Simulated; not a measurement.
One change: `OC1CC1` becomes `BC1CC1`.

PBE0-D4/def2-TZVP geometries, multiplicity 1. Each molecule was computed in one conformer, which needn't be the lowest.

```
                                                                                  property  `OC1CC1`
                                            size of the dipole moment (PBE/def2-TZVPP) / D      1.41
                                                      HOMO–LUMO gap (PBE0/def2-TZVPP) / eV      8.84
                                                   HOMO–LUMO gap (ωB97M-V/def2-TZVPP) / eV     12.62
                                                       LUMO energy (B3LYP/def2-TZVPP) / eV      0.90
                                        size of the dipole moment (ωB97M-V/def2-TZVPP) / D      1.50
ideal-gas entropy at 298 K and 1 bar (rigid rotor, harmonic PBE0-D4/def2-TZVP) / J/(mol·K)       277
```

**Question.** Give the same properties after the change, and the shifts. (An estimate is asked.)

**Answer.** The calculation gave: 
```
                                                                                  property  `BC1CC1`  shift
                                            size of the dipole moment (PBE/def2-TZVPP) / D      1.41   0.00
                                                      HOMO–LUMO gap (PBE0/def2-TZVPP) / eV      7.29  -1.55
                                                   HOMO–LUMO gap (ωB97M-V/def2-TZVPP) / eV     11.46  -1.16
                                                       LUMO energy (B3LYP/def2-TZVPP) / eV     -1.32  -2.22
                                        size of the dipole moment (ωB97M-V/def2-TZVPP) / D      1.25  -0.25
ideal-gas entropy at 298 K and 1 bar (rigid rotor, harmonic PBE0-D4/def2-TZVP) / J/(mol·K)       288     11
```

With PBE0 the HOMO falls by 0.83 eV and the LUMO falls by 2.38 eV, so the gap narrows by about 1.55 eV. PBE moves the HOMO by -1.04 eV and ωB97M-V by -0.77 eV. The zero-point energy changes by 16.1 kJ/mol with +3 modes. Dipoles are sizes alone; their direction can turn.

B3LYP here is the variant with VWN-RPA as its local correlation; programs differ in this.

Positive LUMOs are unbound, so they and the gaps depend on the basis.

Wall-clock times of runs on species here (10 to 11 atoms): PBE0-D4/def2-TZVPP single point (2 runs), 1.1 to 3.2 s each; B97M-V/def2-TZVPP single point (2 runs), 3.4 to 12 s each; wB97M-V/def2-TZVPP single point (2 runs), 4.2 to 13 s each; PBE0-D4/def2-TZVP relaxation (2 runs), 9.5 to 23 s each; PBE0-D4/def2-TZVP vibrational analysis (2 runs), 50 s to 2.6 min each. They ran on 2 to 4 threads of Arm Neoverse V1 or Intel Xeon Platinum 8488C. The hosts were shared, so the times are rough. The program was a development build.
